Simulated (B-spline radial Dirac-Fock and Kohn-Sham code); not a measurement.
**Rn⁴⁺: input and output of one calculation**

ΔSCF core binding energies without Breit or QED terms, calculated with an atomic code on a B-spline grid.

Input (task.json):

```json
{"items": [{"Z": 86, "q": 4, "cfg": [[1, 0, 2], [2, 0, 2], [2, 1, 6], [3, 0, 2], [3, 1, 6], [3, 2, 10], [4, 0, 2], [4, 1, 6], [4, 2, 10], [4, 3, 14], [5, 0, 2], [5, 1, 6], [5, 2, 10], [6, 0, 2], [6, 1, 2]], "A": 222, "rrms": 5.6915, "do": "settings", "holes": ["K", "L3", "M5"],
  "settings": [{"rel": "dirac", "method": "hf", "nuc": "fermi", "radius_factor": 1.0, "rmax": 45.0, "h": 0.3, "order": 8, "points": 10, "c_factor": 0.9, "maxit": 60, "damp": 0.5, "ndamp": 3, "tol": 1e-08}]}]}
```

Command: `python xray2_run.py task.json out`

Ground-state iterations:

```
iter   energy (Ha)        error
   1   -24141.06671742  3.73e+00
   2   -24144.81801557  1.82e-01
   3   -24144.99483057  6.95e-02
   4   -24145.01827697  2.85e-02
   5   -24145.02228561  6.08e-03
   6   -24145.02253578  6.21e-04
   7   -24145.02253871  1.25e-04
   8   -24145.02253885  3.58e-05
   9   -24145.02253887  3.43e-06
  10   -24145.02253887  2.28e-07
```

The ground state converged in 10 iterations, with total energy -24145.02254 Ha, virial ratio 1.79724 and highest orbital energy -47.86 eV. ΔSCF binding energies: K (1s) 102598.7 eV, L3 (2p3/2) 14726.1 eV, M5 (3d5/2) 2921.1 eV.
